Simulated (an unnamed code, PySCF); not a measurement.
Energy difference R1 → P1 + P2, each structure at its B3LYP-D3(BJ)/def2-SVP stationary point, reached from a drawn start (curvature not checked).
R1: C5H14O2Si (SMILES CCO[SiH](C)OCC), charge 0, multiplicity 1.
P1, C3H9O2Si (SMILES CCO[SiH](C)[O]) (charge 0, multiplicity 2):
```json
[
 {"atom": "C", "x (Å)": "2.5692", "y (Å)": "0.1497", "z (Å)": "0.1110"},
 {"atom": "C", "x (Å)": "1.1280", "y (Å)": "0.0569", "z (Å)": "-0.3523"},
 {"atom": "O", "x (Å)": "0.2816", "y (Å)": "-0.1342", "z (Å)": "0.7724"},
 {"atom": "Si", "x (Å)": "-1.2966", "y (Å)": "-0.6387", "z (Å)": "0.7053"},
 {"atom": "C", "x (Å)": "-2.3668", "y (Å)": "0.4894", "z (Å)": "-0.3577"},
 {"atom": "O", "x (Å)": "-1.4990", "y (Å)": "-2.1238", "z (Å)": "-0.0450"},
 {"atom": "H", "x (Å)": "2.8690", "y (Å)": "-0.7788", "z (Å)": "0.6205"},
 {"atom": "H", "x (Å)": "3.2427", "y (Å)": "0.3143", "z (Å)": "-0.7450"},
 {"atom": "H", "x (Å)": "2.6918", "y (Å)": "0.9836", "z (Å)": "0.8193"},
 {"atom": "H", "x (Å)": "1.0085", "y (Å)": "-0.7800", "z (Å)": "-1.0654"},
 {"atom": "H", "x (Å)": "0.8376", "y (Å)": "0.9829", "z (Å)": "-0.8851"},
 {"atom": "H", "x (Å)": "-1.7354", "y (Å)": "-0.7036", "z (Å)": "2.1209"},
 {"atom": "H", "x (Å)": "-3.4290", "y (Å)": "0.2126", "z (Å)": "-0.2869"},
 {"atom": "H", "x (Å)": "-2.0614", "y (Å)": "0.4455", "z (Å)": "-1.4140"},
 {"atom": "H", "x (Å)": "-2.2400", "y (Å)": "1.5240", "z (Å)": "0.0021"}
]
```
P2: C2H5 (SMILES [CH2]C), charge 0, multiplicity 2.

P less R. No zero-point or thermal terms; singlets are restricted closed shells; open shells are unrestricted. One arrangement of each flexible species, with no search for the lowest.

Correlated levels freeze the cores. CBS: X⁻³ extrapolation of the correlation energy, Hartree–Fock from the larger set.

Codes used: unnamed code (Gaussian orbitals); PySCF for the D3/D4 terms. All values are computed, each at the level named.

The comparison value is 426.7 kJ/mol (MP2/CBS(cc-pV(T+d)Z, cc-pV(Q+d)Z) + ΔCCSD(T)/cc-pV(D+d)Z). It is a level with limits of its own, not the exact answer.

Task: Order these levels by how close they come to the comparison value for the reaction energy, closest first: BLYP/def2-TZVPP, MP2/cc-pV(T+d)Z, BLYP-D3(BJ)/def2-TZVPP, wB97X-V/def2-TZVPP, r2SCAN-D4/def2-TZVPP. Give each level's value less the comparison value.

Result: wB97X-V/def2-TZVPP (-14.7 kJ/mol), MP2/cc-pV(T+d)Z (23.3 kJ/mol), r2SCAN-D4/def2-TZVPP (-49.7 kJ/mol), BLYP-D3(BJ)/def2-TZVPP (-51.1 kJ/mol), BLYP/def2-TZVPP (-68.6 kJ/mol)

The unnamed code is a first-principles code.
